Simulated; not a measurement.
One start relaxed at several levels (unnamed code in def2-TZVP with def2 ECPs; no orbitals frozen; the program runs unrestricted): OsH4, multiplicity 3.

```xyz
5

Os     0.0364     0.0429    -0.0160
H      1.7657    -0.0245     0.0544
H     -0.0131     1.7220    -0.0227
H     -1.7719     0.0014    -0.0350
H     -0.0171    -1.7418     0.0193
```
Charge 0, spin multiplicity 3.

MP2 started from a stationary point reached with r2SCANh/def2-TZVP with def2 ECPs; CCSD(T) started from a stationary point reached with r2SCANh/def2-TZVP with def2 ECPs. Bonds are judged by distance (1.2 times the sum of covalent radii, 1.32 for bridging hydrogen, 1.5 where pieces are held stiffly; atoms across a flat four-ring of two O, N, S or halogen bridges, and doubly bridged s-block atoms, are not joined).

The multiplicity alone is fixed; the levels may sit in different spatial states.

| level | first stationary point | lowering from it (kcal/mol) | final structure | point group | Os–H bonds (Å) | lowest mode (cm⁻¹) | rough cost (core-s, shared machine) |
|---|---|---|---|---|---|---|---|
| r2SCANh | minimum | 0.0 | same bonds, four-coordinate with largest angles of 143° and 123° | Cs | 1.578 to 1.658 | 172 | 300 |
| CAM-B3LYP | minimum | 0.0 | same bonds, four-coordinate with largest angles of 143° and 124° | Cs | 1.584 to 1.665 | 231 | 200 |
| MP2 | minimum | 0.0 | same bonds, four-coordinate with largest angles of 142° and 120° | Cs | 1.565 to 1.639 | 298 | 90 (from a pre-relaxed start) |
| CCSD(T) | not tested (no Hessian) | 0.0 | same bonds, four-coordinate with largest angles of 143° and 124° | Cs | 1.583 to 1.662 | - | 2000 (from a pre-relaxed start) |

Spin–orbit coupling is left out, which matters for heavy atoms.
r2SCANh: At this level the state lies 18.0 kcal/mol above the end found at multiplicity 1.
r2SCANh, CAM-B3LYP: At the end point <S²> = 2.01.
CAM-B3LYP: At this level the state lies 17.6 kcal/mol above the end found at multiplicity 1.
MP2: At this level the state lies 26.4 kcal/mol above the end found at multiplicity 1.
MP2: At the end point <S²> of the reference = 2.05.
CCSD(T): At this level the state lies 19.9 kcal/mol above the end found at multiplicity 1.
CCSD(T): At the end point <S²> of the reference = 2.06.
CCSD(T): Frozen orbitals beyond the core potentials: 0.
